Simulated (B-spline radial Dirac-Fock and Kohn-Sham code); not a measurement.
These are calculated numbers from an atomic code on a B-spline grid; the model is multi-electron Dirac-Fock with separately optimised hole states, Breit and Lamb-shift corrections added in first order. Free atoms and ions in their tabulated ground configurations, energies from the vacuum level.

**Question.** Order these levels by binding energy, lowest first.
A. Lr⁷⁺ 5d3/2
B. Pu³⁺ 4f7/2
C. Pa³⁺ 4f5/2
D. U⁴⁺ 5s
E. Pu⁷⁺ 5p1/2
F. Cl⁴⁺ 2s

**Answer.** A (295.6 eV), F (349.4 eV), D (374.8 eV), E (388.2 eV), C (396.5 eV), B (459.2 eV).
